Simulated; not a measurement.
The numbers below are computed, except where a source is named.
All-electron atom: At51+ in [Ar] 3d10 4s2 4p4.

Code: a radial shooting solver on a logarithmic mesh with Libxc functionals. Model: scalar-relativistic Kohn-Sham, BLYP, spin-polarised, spherical densities, finite nucleus; open shells are filled with parallel spins first (spin-orbit coupling, left out, can overturn this in heavy ions); Fermi nuclear charge, rms radius 5.5391 fm.

Energy parts (eV):
| part | energy |
|---|---|
| total | -569402.11 |
| kinetic | 657146.47 |
| electron-nucleus | -1324313.28 |
| Hartree | 106023.96 |
| exchange-correlation | -8259.26 |

Orbitals (lengths in bohr, moments of r in powers of bohr; r(90%) holds 90 % of the orbital's charge):
1s up: occ. 1; eigenvalue (eV) -98622.51; r(90%) 0.0281
1s down: occ. 1; eigenvalue (eV) -98619.92; r(90%) 0.0281
2s up: occ. 1; eigenvalue (eV) -20116.45; r(90%) 0.1000
2s down: occ. 1; eigenvalue (eV) -20115.05; r(90%) 0.1000
2p up: occ. 3; eigenvalue (eV) -17529.05; r(90%) 0.0959
2p down: occ. 3; eigenvalue (eV) -17526.91; r(90%) 0.0959
3s up: occ. 1; eigenvalue (eV) -6858.221; r(90%) 0.239
3s down: occ. 1; eigenvalue (eV) -6856.009; r(90%) 0.239
3p up: occ. 3; eigenvalue (eV) -6118.282; r(90%) 0.246
3p down: occ. 3; eigenvalue (eV) -6115.780; r(90%) 0.246
3d up: occ. 5; eigenvalue (eV) -5423.189; r(90%) 0.230
3d down: occ. 5; eigenvalue (eV) -5420.859; r(90%) 0.229
4s up: occ. 1; eigenvalue (eV) -3286.615; r(90%) 0.460
4s down: occ. 1; eigenvalue (eV) -3275.774; r(90%) 0.460
4p up: occ. 3; eigenvalue (eV) -3009.360; r(90%) 0.480
4p down: occ. 1; eigenvalue (eV) -2998.468; r(90%) 0.481

The highest occupied level is 4p down at -2998.5 eV. For comparison, the ionisation energy in NIST's Atomic Spectra Database is 2977 eV (theoretical). In exact Kohn-Sham theory the highest level is minus the ionisation energy, but local and semilocal functionals leave it too shallow, through self-interaction and a potential that decays too fast; potentials with the right tail come closer. The density falls to 0.001 e/bohr^3 at r = 0.86 bohr.

The run behind this needed 0.17 s of wall time on one thread (processor not recorded).
